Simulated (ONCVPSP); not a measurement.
# Configuration tests for antimony (Sb) (ONCV)

```json
{"Element": "antimony", "Generator": "ONCVPSP 4.0.1", "Type": "optimised norm-conserving Vanderbilt (ONCV)", "Functional": "PBE", "Relativity": "scalar-relativistic", "Frozen core": "[Ar] 3d10", "Valence charge": "23", "Reference configuration": "4s2 4p6 4d10 5s2 5p3", "Partial waves": "4s+5s: rc 1.20 bohr, ncon 4, nbas 8, qcut 7.9 1/bohr, 2 projectors; 4p+5p: rc 1.30 bohr, ncon 3, nbas 7, qcut 12.8 1/bohr, 2 projectors; 4d: rc 1.25 bohr, ncon 3, nbas 7, qcut 13.8 1/bohr, 2 projectors, debl 3 Ha; f scattering state at 0.05 Ha: rc 1.10 bohr, ncon 5, nbas 8, qcut 9.4 1/bohr, 2 projectors, debl 1.9 Ha", "Local potential": "polynomial inside 1.05 bohr (lpopt 5, dvloc0 -1 Ha)", "Core correction": "Teter function, fcfact 2, rcfact 1.2"}
```

Energies are relative to the spin-unpolarised reference configuration 4s2 4p6 4d10 5s2 5p3; without spin polarisation the order of configurations can differ from experiment.

```json
{"valence configuration": "4s2 4p6 4d10 5s2 5p2", "charge": "+1", "ΔE all-electron (eV)": "8.317", "error AE − PS (meV)": "-1.5"}
{"valence configuration": "4s2 4p6 4d10 5s2 5p1", "charge": "+2", "ΔE all-electron (eV)": "24.286", "error AE − PS (meV)": "-4.8"}
{"valence configuration": "4s2 4p6 4d10 5s2 5p0", "charge": "+3", "ΔE all-electron (eV)": "48.699", "error AE − PS (meV)": "-8.4"}
{"valence configuration": "4s2 4p6 4d10 5s1 5p4", "charge": "0", "ΔE all-electron (eV)": "8.112", "error AE − PS (meV)": "-1.5"}
```

Timing: the ONCVPSP run behind this took 5.4 s (wall time) on one thread (processor not recorded).
